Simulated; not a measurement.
`CO[SiH2]O[SiH3]` → `[SiH3]O[SiH3]` + `C=O` at 400 K and 1 bar (β-hydride elimination).

Isolated molecules relaxed with PBE0-D4/def2-TZVP; ΔE leaves out vibrations. CCSD(T)/CBS is the MP2 limit (def2-TZVPP, def2-QZVPP) plus CCSD(T) − MP2 in def2-TZVPP, frozen cores. This one scheme is used for every species. One conformer a species, not always the lowest.

```tsv
species	CCSD(T)/CBS energy (Eh)	H − E (kJ/mol)	S (J/(mol·K))
`CO[SiH2]O[SiH3]`	-771.48835	275.8	437.3
`[SiH3]O[SiH3]`	-657.01000	172.0	360.5
`C=O`	-114.39408	83.9	229.4
```

H − E and S are ideal-gas, rigid-rotor, harmonic terms from PBE0-D4/def2-TZVP, for one conformer and one mirror image of each species. 1 Eh = 2625.50 kJ/mol, R = 8.31446 J/(mol·K).

By hand: ΔE, ΔH, ΔS and ΔG.

ΔE = (-657.01000) + (-114.39408) − (-771.48835) = 0.08427 Eh = 221.3 kJ/mol. Δ(H − E) = 172.0 + 83.9 − 275.8 = -19.9, so ΔH = 201.4 kJ/mol. ΔS = 360.5 + 229.4 − 437.3 = 152.6 J/(mol·K). ΔG = 201.4 − 400 × (152.6)/1000 = 140.4 kJ/mol.

By hand: the equilibrium constant, and the temperature at which ΔG would vanish if ΔH and ΔS stayed fixed.

log₁₀ K = −ΔG/(RT ln 10) = -18.3. ΔG = 0 at ΔH/ΔS = 1320 K.

The number of gas molecules changes by +1, which sets the sign of ΔS. A doubt of 5 kJ/mol in ΔE shifts log₁₀ K by 0.7 here. Other conformers and mirror images would add mixing entropy, several J/(mol·K) or more a flexible species. Modes under 60 cm⁻¹, often nearly free rotors, make the harmonic entropy too high. These are equilibria of isolated gas molecules and say nothing of rates. Largest T1 diagnostic: 0.015 (customary marks: 0.02 for closed shells, 0.045 for open ones).

Wall-clock times of runs on species here (4 to 13 atoms): PBE0-D4/def2-TZVPP single point (3 runs), 0.35 to 4 s each on 2 to 4 threads; CCSD(T)/def2-QZVPP single point, 7 s on 2 threads; CCSD(T)/def2-TZVPP single point (3 runs), 1 s to 5 min each on 2 to 4 threads; PBE0-D4/def2-TZVP vibrational analysis (3 runs), 4 s to 3.3 min each on 2 to 4 threads. They ran on Arm Neoverse V1 or Arm Neoverse V2 (where recorded). Some hosts were shared with other jobs. The program was a development build.
